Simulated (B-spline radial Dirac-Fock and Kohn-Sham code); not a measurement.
## How the binding energies of At³⁷⁺ add up

System: At³⁷⁺, 1s2 2s2 2p6 3s2 3p6 3d10 4s2 4p6 4d10 4f2; nuclear rms radius 5.5391 fm (A = 210).

Level of theory: Dirac-Fock ΔSCF + Breit + QED; a B-spline atomic structure program. Correlation energy is missing from these numbers. Energies are counted from the vacuum level.

All terms are in eV, carry their sign (relaxation lowers the binding energy) and add up to the binding energy; ⟨r⟩ is the mean radius of the orbital in the initial state.

```
  subshell  −ε (Koopmans)  relaxation    Breit      QED  binding energy  ⟨r⟩ (bohr)
    K (1s)        97868.4      -72.85  -365.85  -193.68         97236.0       0.015
   L1 (2s)        19116.4      -33.98   -44.33   -30.48         19007.6       0.064
L2 (2p1/2)        18409.1      -39.18   -72.84    -1.34         18295.7       0.052
L3 (2p3/2)        15806.6      -34.54   -41.59    -3.62         15726.9       0.061
   M1 (3s)         5849.8      -11.51    -8.99    -7.24          5822.1       0.164
M2 (3p1/2)         5533.4      -12.63   -14.84    -0.52          5505.4       0.155
M3 (3p3/2)         4932.7      -10.86    -8.09    -0.97          4912.8       0.171
M4 (3d3/2)         4426.6      -13.40    -6.67     0.52          4407.0       0.149
M5 (3d5/2)         4301.6      -12.74    -4.50     0.20          4284.6       0.153
   N1 (4s)         2408.3       -2.12    -2.56    -2.12          2401.5       0.345
N2 (4p1/2)         2266.4       -2.24    -4.14    -0.14          2259.8       0.342
N3 (4p3/2)         2090.8       -1.85    -2.17    -0.28          2086.5       0.368
N4 (4d3/2)         1860.6       -2.05    -1.66     0.14          1857.0       0.360
N5 (4d5/2)         1825.3       -1.89    -1.05     0.05          1822.4       0.368
 N6,7 (4f)         1558.8       -2.27    -0.15     0.11          1556.5       0.344
```

For the deepest level, K (1s), the Breit terms make up -0.376 % of the binding energy, QED -0.199 % and orbital relaxation -0.075 %.

Spin-orbit splittings: 2p 2568.9 eV, 3p 592.6 eV, 3d 122.5 eV, 4p 173.4 eV, 4d 34.56 eV.

Going to the tabulated ground configuration of the next ion removes an electron from N6,7 (4f), computed at 1556.5 eV. NIST lists 1590 ± 70 eV as the ionisation energy of this species (theoretical), +33.51 eV from the computed value, within the stated uncertainty.
